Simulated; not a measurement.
Reactions of `[F][GeH2][CH2][SiH3]`.

Computed with an electronic-structure code on PBE0-D4/def2-TZVP structures; ΔE is electronic, products minus reactants. CBS: MP2 limit from def2 TZ/QZ plus the TZ coupled-cluster correction, frozen cores. This one scheme is used for every species. Functionals use def2-TZVPP. B3LYP here is the variant with VWN-RPA as its local correlation; programs differ in this. Elements past krypton have def2 core potentials. For Br, Cd, Ga, Ge, Se outer-core shells are correlated without core-valence functions, which leaves a few kJ/mol of doubt a bond. Scalar relativity is left out up to krypton. Each species was taken in one conformer, which may not be the lowest.

```
                                                                                    reaction  B3LYP-D4 (kJ/mol)  HF/CBS(def2) (kJ/mol)  CCSD(T)/CBS(def2) (kJ/mol)
            `[F][GeH2][CH2][SiH3]` + `[OH][Cd][Br]` → `[SiH3][O][Cd][Br]` + `[CH3][GeH2][F]`               -106                   -135                        -104
                                             `[F][GeH2][CH2][SiH3]` → `C[SiH3]` + `[F][GeH]`                 91                     93                         116
                  `[F][GeH2][CH2][SiH3]` + `[NH2][GeH3]` → `[F][GeH2][NH][GeH3]` + `C[SiH3]`                -37                    -46                         -35
        `[F][GeH2][CH2][SiH3]` + `C[NH][AlH][OH]` → `C[NH][AlH][O][SiH3]` + `[CH3][GeH2][F]`               -117                   -140                        -111
             `[F][GeH2][CH2][SiH3]` + `NC(Cl)=[Se]` → `[SiH3]NC(Cl)=[Se]` + `[CH3][GeH2][F]`                -48                    -49                         -47
               `[F][GeH2][CH2][SiH3]` + `CB(N)[SiH2]O` → `O[SiH2][GeH2][F]` + `CB(N)C[SiH3]`                -48                    -40                         -40
                                                 `[F][GeH2][CH2][SiH3]` → `C[SiH2][GeH2][F]`                -20                     -9                         -11
                               `[F][GeH2][CH2][SiH3]` + BH₃ → `[BH2][GeH2][CH2][SiH3]` + H–F                 77                    107                          65
`[F][GeH2][CH2][SiH3]` + `[OH][Ga]([OH])[SH]` → `[OH][Ga]([SH])[O][SiH3]` + `[CH3][GeH2][F]`               -103                   -124                         -98
                         `[F][GeH2][CH2][SiH3]` + silanol → `[F][GeH2][O][SiH3]` + `C[SiH3]`                -61                    -80                         -55
```

Largest T1 diagnostic: 0.016, for `NC(Cl)=[Se]`.

Wall times of runs on species here (2 to 15 atoms): PBE0-D4/def2-TZVPP single point (23 runs), 0.15 to 5.5 s each on 2 to 4 threads; B3LYP-D4/def2-TZVPP single point (23 runs), 0.25 to 8 s each on 2 to 4 threads; PBE0-D4/def2-TZVP relaxation (23 runs), 0.76 s to 2.3 min each on 2 to 4 threads, plus one NVIDIA H100 GPU for one of the runs; CCSD(T)/def2-TZVPP single point (23 runs), 0.25 s to 6.9 min each on 2 to 4 threads, plus one NVIDIA H100 GPU for 2 of the runs; PBE0-D4/def2-TZVP vibrational analysis (17 runs), 1.2 s to 4.4 min each on 2 to 4 threads, plus one NVIDIA H100 GPU for one of the runs. They ran on various AMD EPYC, Arm Neoverse and Intel Xeon processors (where recorded). Some hosts and some GPUs were shared, and the program was a development build.
